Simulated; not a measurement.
Results of a calculation; reference values are marked as such.
Species: Fm3+. Configuration: [Rn] 5f11. Level of theory: scalar-relativistic Kohn-Sham, PBEsol, spin-unpolarised, spherical densities, finite nucleus; Fermi nuclear charge, rms radius 5.89 fm (estimated from 0.836 A^(1/3) + 0.57 fm) (a radial shooting solver on a logarithmic mesh with Libxc functionals).

Normalised radial functions P(r) = r R(r), r in bohr:

r	5d	6s
0.001859	0.0002	0.1235
0.002147	0.0003	0.1309
0.0025	0.0005	0.1380
0.002887	0.0007	0.1437
0.003334	0.0010	0.1481
0.003851	0.0015	0.1506
0.004483	0.0022	0.1504
0.005177	0.0031	0.1470
0.005979	0.0045	0.1396
0.006905	0.0065	0.1274
0.008039	0.0096	0.1085
0.009284	0.0137	0.0843
0.01072	0.0196	0.0536
0.01238	0.0278	0.0166
0.0143	0.0392	-0.0260
0.01665	0.0557	-0.0750
0.01923	0.0770	-0.1222
0.0222	0.1051	-0.1659
0.02564	0.1414	-0.2005
0.02985	0.1899	-0.2200
0.03448	0.2459	-0.2153
0.03982	0.3109	-0.1825
0.04598	0.3817	-0.1190
0.05353	0.4564	-0.0219
0.06182	0.5169	0.0880
0.0714	0.5537	0.1968
0.08245	0.5503	0.2796
0.09599	0.4849	0.3090
0.1109	0.3518	0.2603
0.128	0.1481	0.1328
0.1479	-0.1102	-0.0528
0.1721	-0.4016	-0.2594
0.1988	-0.6378	-0.3975
0.2296	-0.7707	-0.4170
0.2651	-0.7461	-0.2877
0.3062	-0.5393	-0.0307
0.3565	-0.1451	0.2937
0.4117	0.3263	0.5354
0.4754	0.7939	0.6084
0.5491	1.1576	0.4621
0.6392	1.3507	0.1007
0.7382	1.3347	-0.3365
0.8526	1.1625	-0.7392
0.9846	0.9032	-1.0066
1.146	0.6145	-1.0933
1.324	0.3812	-1.0069
1.529	0.2109	-0.8139
1.766	0.1032	-0.5825
2.055	0.0418	-0.3583
2.374	0.0152	-0.1979
2.741	0.0046	-0.0949
3.166	0.0012	-0.0390
3.686	0.0002	-0.0126
4.257	0.0000	-0.0035
4.916	0.0000	-0.0008

5d: eigenvalue -167.36 eV, 2 radial nodes at r = 0.139, 0.373 bohr, <r> = 0.742 bohr, 90 % of the charge inside 1.08 bohr. 6s: eigenvalue -89.353 eV, 5 radial nodes at r = 0.0131, 0.0552, 0.142, 0.311, 0.662 bohr, <r> = 1.24 bohr, 90 % of the charge inside 1.76 bohr.

Time and hardware: the run behind this took 0.22 s (wall time) on one thread (processor not recorded).
